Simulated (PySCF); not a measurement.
## Finite-field polarisability of Te(2+) (tellurium, charge +2)

[Kr] 4d10 5s2 5p2, high-spin 3P determinant. Computed with PySCF 2.14 in aug-cc-pwCVTZ-DK3, with scalar relativity by spin-free X2C-1e. Frozen: [Kr] 4d10. Energy changes in a uniform field (μhartree):

```csv
axis,F (au),HF,MP2,CCSD,CCSD(T)
x,0.0036,-100.811,-99.095,-99.069,-99.025
x,0.0072,-403.271,-396.413,-396.303,-396.129
y,0.0036,-100.353,-99.074,-99.097,-99.079
y,0.0072,-401.491,-396.377,-396.464,-396.391
```

By symmetry the remaining axis equals y.

**Question.** Derive α along x at CCSD(T) from the two fields.

**Answer.** With ΔE = −αF²/2 − γF⁴/24, α = −(16 ΔE(F) − ΔE(2F))/(6F²) = 15.28 bohr³.

**Question.** And the mean polarisability at each level?

**Answer.** The components xx, yy, zz at CCSD(T) are 15.28, 15.29, 15.29, the third axis being equal by symmetry to one of the two computed. Means: HF 15.51, MP2 15.29, CCSD 15.29, CCSD(T) 15.29 bohr³.
